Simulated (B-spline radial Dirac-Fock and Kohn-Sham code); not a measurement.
## How the binding energies of Am⁹⁴⁺ add up

System: americium as Am⁹⁴⁺ in the configuration 1s1; nuclear rms radius 5.9048 fm (A = 243).

Input file task.json (cfg lists n, l and occupation; rrms is the nuclear radius in fm):

```json
{"items": [{
  "Z": 95,
  "q": 94,
  "cfg": [[1, 0, 1]],
  "A": 243,
  "rrms": 5.9048,
  "do": ["binding"]
}]}
```

Command: `python xray_run.py task.json out`

Method: Dirac-Fock ΔSCF + Breit + QED. Computed with a radial B-spline solver. Correlation and solid-state effects are left out. Energies are counted from the vacuum level.

All terms are in eV, carry their sign (relaxation lowers the binding energy) and add up to the binding energy; ⟨r⟩ is the mean radius of the orbital in the initial state.

```tsv
subshell	−ε (Koopmans)	relaxation	Breit	QED	binding energy	⟨r⟩ (bohr)
K	142451.0	0.00	0.00	-299.01	142152.0	0.013
```

For the deepest level, K (1s), the Breit terms make up 0.000 % of the binding energy, QED -0.210 % and orbital relaxation 0.000 %.

Going to the tabulated ground configuration of the next ion removes an electron from K (1s), computed at 142152.0 eV. NIST lists 142153.5 ± 0.9 eV as the ionisation energy of this species (theoretical), +1.49 eV from the computed value.
